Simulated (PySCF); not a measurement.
Trends in electronic spectra. Computed, not measured: TDDFT wB97X-D/def2-SVPD, vertical, gas phase, core orbitals frozen in the response in PySCF. Geometries: PBE0-D3(BJ)/def2-SVP; one conformer of each isolated species. Triplets are in the Tamm–Dancoff approximation. 'Strongest' means the level of largest summed f among the lowest 10 singlets; it needn't be the same kind of state in each. Relativistic effects are left out although some hold elements past zinc.

Question: Rank by computed LUMO energy, lowest first.
A. `C#C[C@@H]1C=CC[Si@@H]1OC`
B. `[SiH3]OCC1=CC=CC=C1`
C. `C(=C\[Si@H]1[C@H](C#C)C1)/OC`
D. `Fc1cccc(C(F)(F)F)c1`
E. `C=[N][GaH2-][S+](C)C`
F. `c1c([C@@H]2CC[SiH2]2)occ1`
G. `C#CC1=C[C@@H](C)[Si@H](O)C1`
H. `C#C[SiH2]O/C=C\CC=C`

Answer: D (0.43 eV), G (0.89 eV), H (1.03 eV), B (1.16 eV), C (1.36 eV), E (1.60 eV), F (1.78 eV), A (1.92 eV).

```json
{"SMILES": "Fc1cccc(C(F)(F)F)c1", "LUMO (eV)": "0.43", "f (strongest)": "0.62", "HOMO (eV)": "-9.56", "α (au)": "81.1", "f (S1)": "0.024", "S1 mainly": "H→L (70%)"}
{"SMILES": "C#CC1=C[C@@H](C)[Si@H](O)C1", "LUMO (eV)": "0.89", "f (strongest)": "0.19", "HOMO (eV)": "-8.57", "α (au)": "111.1", "f (S1)": "0.188", "S1 mainly": "H→L (54%)"}
{"SMILES": "C#C[SiH2]O/C=C\\CC=C", "LUMO (eV)": "1.03", "f (strongest)": "0.61", "HOMO (eV)": "-8.48", "α (au)": "116.4", "f (S1)": "0.005", "S1 mainly": "H→L (76%)"}
{"SMILES": "[SiH3]OCc1ccccc1", "LUMO (eV)": "1.16", "f (strongest)": "0.61", "HOMO (eV)": "-9.01", "α (au)": "109.0", "f (S1)": "0.000", "S1 mainly": "H→L+1 (49%)"}
{"SMILES": "C#C[C@@H]1C[Si@H]1/C=C/OC", "LUMO (eV)": "1.36", "f (strongest)": "0.35", "HOMO (eV)": "-7.96", "α (au)": "118.5", "f (S1)": "0.349", "S1 mainly": "H→L (85%)"}
{"SMILES": "C=[N][GaH2-][S+](C)C", "LUMO (eV)": "1.60", "f (strongest)": "0.17", "HOMO (eV)": "-7.85", "α (au)": "100.5", "f (S1)": "0.000", "S1 mainly": "H→L+1 (79%)"}
{"SMILES": "c1coc([C@@H]2CC[SiH2]2)c1", "LUMO (eV)": "1.78", "f (strongest)": "0.33", "HOMO (eV)": "-7.84", "α (au)": "109.3", "f (S1)": "0.333", "S1 mainly": "H→L (77%)"}
{"SMILES": "C#C[C@@H]1C=CC[Si@@H]1OC", "LUMO (eV)": "1.92", "f (strongest)": "0.09", "HOMO (eV)": "-8.79", "α (au)": "106.4", "f (S1)": "0.020", "S1 mainly": "H→L (46%)"}
```

H and L stand for HOMO and LUMO.

Time and hardware: 8 timed runs behind this (TDDFT wB97X-D/def2-SVPD; inputs of 15 to 19 atoms) took 48 s to 13 min of wall time each (median 8.2 min), on 1 to 2 threads of various AMD EPYC, Arm Neoverse and Intel Xeon processors (where recorded). Some hosts were shared, so the times are rough.
